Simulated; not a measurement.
Computed with an electronic-structure code on PBE0-D4/def2-TZVP structures; ΔE is electronic, products minus reactants. CBS: MP2 limit from def2 TZ/QZ plus the TZ coupled-cluster correction, frozen cores. This one scheme is used for every species. DFT in def2-TZVPP. B3LYP here is the variant with VWN-RPA as its local correlation; programs differ in this. HSE06 is defined as in plane-wave codes. Elements past krypton have def2 core potentials. For Sn outer-core shells are correlated without core-valence functions, which leaves a few kJ/mol of doubt a bond. One conformer a species, not always the lowest.

Reaction (formal exchange of groups at the Si–O bond): `CO[SiH2]CCl` + `C#[C][SnH3]` → `ClC[SiH2][SnH3]` + `C#COC`

**Question.** Is it downhill or uphill in electronic energy at CCSD(T)/CBS, and by how much? (Estimate.)

**Answer.** The program gave: Uphill: ΔE = +40.3 kcal/mol.

**Question.** What do these levels give: revPBE-D4, BLYP-D4, HSE06-D4, ωB97X-V, B2PLYP, r2SCAN, PBE0, B3LYP, r2SCAN0, SCS-MP2/def2-TZVPP, MP2/def2-QZVPP, CCSD/CBS(def2)? (Best estimate.)

**Answer.** The program gave: revPBE-D4 30.8, BLYP-D4 34.6, HSE06-D4 32.2, ωB97X-V 37.4, B2PLYP 39.2, r2SCAN 35.4, PBE0 32.4, B3LYP 36.2, r2SCAN0 36.2, SCS-MP2/def2-TZVPP 43.4, MP2/def2-QZVPP 42.1, CCSD/CBS(def2) 40.8 kcal/mol.

Largest T1 diagnostic among the species: 0.014.

Leaving LDA and LC-ωPBE aside and taking each functional with its dispersion term where it has one, the values, not all of them listed here, spread over 9.4 kcal/mol, from PBE-D4 to B2PLYP. LDA lies −2.5 kcal/mol from PBE without D4. From BLYP to BHLYP (50 % exact exchange), in def2-TZVPP and without D4, ΔE moves by +4.9 kcal/mol.

Wall times of runs on species here (7 to 12 atoms): revPBE-D4/def2-TZVPP single point (4 runs), 1.2 to 3.4 s each; PBE0-D4/def2-TZVPP single point (4 runs), 1.6 to 3.8 s each; PBE0-D4/def2-TZVP relaxation (4 runs), 8.5 to 41 s each; PBE0-D4/def2-TZVP vibrational analysis (3 runs), 55 s to 4.1 min each. They ran on 2 to 4 threads of Arm Neoverse V2 (where recorded). Some hosts were shared with other jobs. The program was a development build.
